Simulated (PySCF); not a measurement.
Dipole moment and polarisability of `C#C[Si](O)(O)C#C`

Species: C₄H₄O₂Si.
Numbering: `[CH:1]#[C:2][Si:3]([OH:4])([OH:5])[C:6]#[CH:7]` (hydrogens: H8 on C1; H9 on O4; H10 on O5; H11 on C7)

Cartesian coordinates in Å at the GFN2-xTB level; atoms count from 1:
```
atom  x, y, z in Å
C1    -1.8689   -1.6390   -1.1799
C2    -1.2014   -0.7799   -0.6713
Si3   -0.1557    0.5343    0.1226
O4    -0.7006    0.8847    1.6253
O5    -0.2270    1.9226   -0.7108
C6     1.5945   -0.0801    0.1437
C7     2.7223   -0.4925    0.1530
H8    -2.4561   -2.3866   -1.6310
H9    -0.7442    0.2099    2.2945
H10   -0.6706    2.6757   -0.3306
H11    3.7131   -0.8464    0.1587
```

Level: B3LYP/def2-SVPD (PySCF), static field, nuclei fixed, core orbitals frozen in the response. The polarisability tensor in these axes (au):

```
x   88.61  2.95  6.67
y    2.95 71.09  7.17
z    6.67  7.17 61.61
```

Task: Give the principal values, the mean and the anisotropy Δα = √{½[(α1 − α2)² + (α2 − α3)² + (α1 − α3)²]}.

Result: Principal values 57.08, 72.99 and 91.24 au; mean 73.77 au = 10.93 Å³ = 12.16 × 10⁻⁴⁰ C²·m²/J; Δα = 29.61 au (40 % of the mean).

Task: What is the dipole moment, and where does it point?

Result: (-0.29, -1.08, 1.13) D, 1.59 D in size, pointing from the negative to the positive side. Measured along this direction, the outermost atoms are H10 at the negative end and H9 at the positive end.

Task: Refractivity n − 1 of an ideal gas of it at 500 K and 1 atm, from the electronic α?

Result: N = p/kT = 1.4678 × 10¹⁹ cm⁻³, so n − 1 = 2π × N × 10.93 × 10⁻²⁴ cm³ = 1008 × 10⁻⁶ at long wavelengths, for an ideal gas.

Task: Form Σ f/ω² (atomic units) for the 8 lowest TDDFT singlets, given as eV and f, and set it beside the mean polarisability, which is this sum over all singlets: 5.74, 0.0000; 5.96, 0.0004; 6.05, 0.0000; 6.14, 0.0001; 6.30, 0.0022; 6.33, 0.0014; 7.05, 0.2139; 7.28, 0.0666.

Result: They add up to 4.19 au, 5.7 % of the 73.77 au; the largest single term is 3.19 au, from the state at 7.05 eV. Terms in order: 0.00, 0.01, 0.00, 0.00, 0.04, 0.03, 3.19, 0.93 au. Higher excitations give the rest. The strengths listed sum to 0.285.

Task: Along which axes do the principal values lie, and how far do the nuclei extend along each?

Result: Largest value along (0.94, 0.23, 0.27), where the nuclei span 6.61 Å; middle along (-0.32, 0.87, 0.36), 4.33 Å; least along (-0.15, -0.43, 0.89), 3.49 Å. The response follows the extents in order.

Isolated species at its GFN2-xTB geometry (one conformer only).

These values come from a run that also computed excited states. Hardware: one thread of an AMD EPYC, shared host with 64 logical CPUs at a one-minute load of 59. Cost: 51 s of wall time (with the writing of density and orbital grids), 0.82 GiB resident at most.
